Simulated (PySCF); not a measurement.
Input for PySCF:
```python
from pyscf import gto, scf, cc

mol = gto.Mole()
mol.atom = '''
    F    -0.861346   -0.632540   -1.028742
    C    -0.350356   -0.007744    0.018897
    F    -0.844074    1.218756    0.050069
    F    -0.745765   -0.640392    1.110886
    Cl    1.421341    0.031415   -0.076664
'''
mol.basis = 'sto-3g'
mol.charge = 0
mol.spin = 0
mol.verbose = 4
mol.build()

mf = scf.RHF(mol)
mf.kernel()

mycc = cc.CCSD(mf, frozen=9)
mycc.kernel()
et = mycc.ccsd_t()
print('E(CCSD(T)) = %.10f' % (mycc.e_tot + et))
```

Problem. Predict the SCF-reference HOMO energy from CCSD(T)/STO-3G in PySCF.

Solution. -11.73 eV

Problem. Predict the number of basis functions from CCSD(T)/STO-3G.

Solution. 29

Problem. Give the total energy at the level CCSD(T)/STO-3G.

Solution. -786.2364 Eh

Problem. Predict the nuclear repulsion energy from CCSD(T)/STO-3G.

Solution. 250.0951 Eh

Problem. What is the computed coupled-cluster correlation energy (without the perturbative part) (CCSD(T)/STO-3G)?

Solution. -0.1315 Eh

Problem. What SCF-reference HOMO-LUMO gap does CCSD(T)/STO-3G give?

Solution. 20.45 eV
